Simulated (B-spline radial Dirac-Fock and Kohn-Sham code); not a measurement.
X-ray scattering factor of Rb⁺

System: the Rb⁺ ion, [Ar] 3d10 4s2 4p6, inside a Watson sphere of charge -1 and radius 2.2 Å (a model of the Madelung potential; inside it an electron's potential energy is raised by 6.5 eV).

The computed values come from a radial atomic solver: Dirac-Fock orbitals of the configuration average with a finite nucleus. f₀ is the Fourier transform of the spherical electron density, S the Waller-Hartree incoherent function, and s = sin θ/λ.

| s (Å⁻¹) | f₀ | S |
| --- | --- | --- |
| 0 | 36.000 | 0.000 |
| 0.05 | 35.434 | 0.638 |
| 0.1 | 33.889 | 2.226 |
| 0.15 | 31.739 | 4.148 |
| 0.2 | 29.392 | 6.028 |
| 0.25 | 27.147 | 7.777 |
| 0.3 | 25.150 | 9.394 |
| 0.35 | 23.424 | 10.862 |
| 0.4 | 21.929 | 12.171 |
| 0.45 | 20.603 | 13.331 |
| 0.5 | 19.391 | 14.375 |
| 0.6 | 17.169 | 16.237 |
| 0.7 | 15.128 | 17.915 |
| 0.8 | 13.272 | 19.452 |
| 0.9 | 11.644 | 20.857 |
| 1 | 10.269 | 22.132 |
| 1.1 | 9.146 | 23.283 |
| 1.2 | 8.250 | 24.317 |
| 1.4 | 6.997 | 26.062 |
| 1.6 | 6.209 | 27.444 |
| 1.8 | 5.656 | 28.553 |
| 2 | 5.201 | 29.467 |
| 2.5 | 4.168 | 31.194 |
| 3 | 3.238 | 32.383 |
| 3.5 | 2.506 | 33.194 |
| 4 | 1.993 | 33.750 |
| 5 | 1.436 | 34.441 |
| 6 | 1.186 | 34.874 |

f₀ starts at the number of electrons, 36, and has fallen to half at s ≈ 0.56 Å⁻¹. The sum of ⟨r²⟩ over the electrons is 31.47 bohr².
